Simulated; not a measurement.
Reactions of `[NH2][Sn]([Cl])([Cl])[Cl]`.

Gas-phase electronic energies from the program, PBE0-D4/def2-TZVP geometries. CBS: MP2 limit from def2 TZ/QZ plus the TZ coupled-cluster correction, frozen cores. This one scheme is used for every species. DFT in def2-TZVPP. def2 core potentials past Kr. For Hf, I, Sn outer-core shells are correlated without core-valence functions, which leaves a few kJ/mol of doubt a bond. One conformer a species, not always the lowest.

| reaction | r2SCAN-D4 (eV) | ωB97M-V (eV) | revPBE-D4 (eV) | CCSD(T)/CBS(def2) (eV) |
| --- | --- | --- | --- | --- |
| `[NH2][Sn]([Cl])([Cl])[Cl]` + tert-butylamine → `CC(C)(C)[NH][Sn]([Cl])([Cl])[Cl]` + NH₃ | -0.09 | -0.10 | -0.12 | -0.16 |
| `[NH2][Sn]([Cl])([Cl])[Cl]` + `SCBCl` → `[SH][Sn]([Cl])([Cl])[Cl]` + `NCBCl` | -0.35 | -0.32 | -0.37 | -0.29 |
| `[NH2][Sn]([Cl])([Cl])[Cl]` + `CC(C)[NH][Hf]([Cl])([Cl])[Cl]` → `CC(C)[NH][Sn]([Cl])([Cl])[Cl]` + `[NH2][Hf]([Cl])([Cl])[Cl]` | 0.03 | 0.03 | 0.04 | 0.03 |
| `[NH2][Sn]([Cl])([Cl])[Cl]` + `BI` → `[Cl][Sn]([Cl])([Cl])[I]` + `BN` | -1.81 | -1.83 | -1.77 | -1.78 |
| `[NH2][Sn]([Cl])([Cl])[Cl]` + `N#CB(F)Cl` → `N#[C][Sn]([Cl])([Cl])[Cl]` + `NB(F)Cl` | -0.82 | -0.90 | -0.77 | -0.87 |
| `[NH2][Sn]([Cl])([Cl])[Cl]` + HCl → tin tetrachloride + NH₃ | -0.78 | -0.77 | -0.76 | -0.75 |
| `[NH2][Sn]([Cl])([Cl])[Cl]` + `[SH][Al]([SH])[Cl]` → tin tetrachloride + `[NH2][Al]([SH])[SH]` | 0.02 | 0.01 | 0.04 | 0.03 |
| `[NH2][Sn]([Cl])([Cl])[Cl]` + CH₄ → `[CH3][Sn]([Cl])([Cl])[Cl]` + NH₃ | 0.06 | 0.03 | 0.05 | 0.02 |
| `[NH2][Sn]([Cl])([Cl])[Cl]` + ethylmethylamine → `CC[N](C)[Sn]([Cl])([Cl])[Cl]` + NH₃ | -0.04 | -0.03 | -0.07 | -0.11 |
| `[NH2][Sn]([Cl])([Cl])[Cl]` + `NBS` → `[NH2][Sn]([NH2])([Cl])[Cl]` + `SBCl` | 1.10 | 1.11 | 1.04 | 1.06 |

Largest T1 diagnostic: 0.014, for `N#CB(F)Cl`.

Wall times of runs on species here (2 to 19 atoms): revPBE-D4/def2-TZVPP single point (27 runs), 0.2 to 11 s each on 2 to 6 threads, plus one NVIDIA H100 GPU for 4 of the runs; PBE0-D4/def2-TZVP vibrational analysis (25 runs), 1.5 s to 8.9 min each on 2 to 5 threads, plus one NVIDIA H100 GPU for 3 of the runs. They ran on various AMD EPYC, Arm Neoverse and Intel Xeon processors (where recorded). Some hosts and some GPUs were shared, so the times are rough. The program was a development build.
